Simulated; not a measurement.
A made-up structure of CBS₂ (charge -1), closed shell:

```tsv
atom	x (Å)	y (Å)	z (Å)
B1	1.3361	-0.4621	1.6801
C2	0.4486	-0.1936	0.5693
S3	-0.5421	-0.4504	-0.6189
S4	2.6781	-1.3838	2.6399
```

It is relaxed with PBE-D4/def2-SVPD and then PBE0-D4/def2-TZVPD. Atoms count as bonded within 1.22 times the sum of their covalent radii (H–H: 0.88 Å). The end point is not checked to be a true minimum.

**Question.** Does its bonding change? (Judge from chemistry; the calculation decides.)

**Answer.** By the calculation: No: no bond forms or breaks.

Where it ends: The first stage lowers the energy by 0.72 eV in 7 steps. It ends as CBS₂ ([S][B][C][S]), total charge -1:
| atom | x (Å) | y (Å) | z (Å) |
| --- | --- | --- | --- |
| B1 | 1.4445 | -0.7576 | 1.5457 |
| C2 | 0.4863 | -0.4794 | 0.5595 |
| S3 | -0.6008 | -0.1622 | -0.5597 |
| S4 | 2.5908 | -1.0908 | 2.7250 |

Labels in which every atom is bracketed show which atoms are joined, not bond orders.

For scale, one of the runs: PBE0-D4/def2-TZVPD relaxation, 166 basis functions, launched by `dft run in.yaml --threads 2 --pin off --events-out ev --progress --plain --max-ram 4352MiB`. Hardware: 2 CPU threads of an Arm Neoverse V2, shared host. Wall time about 4.4 min.
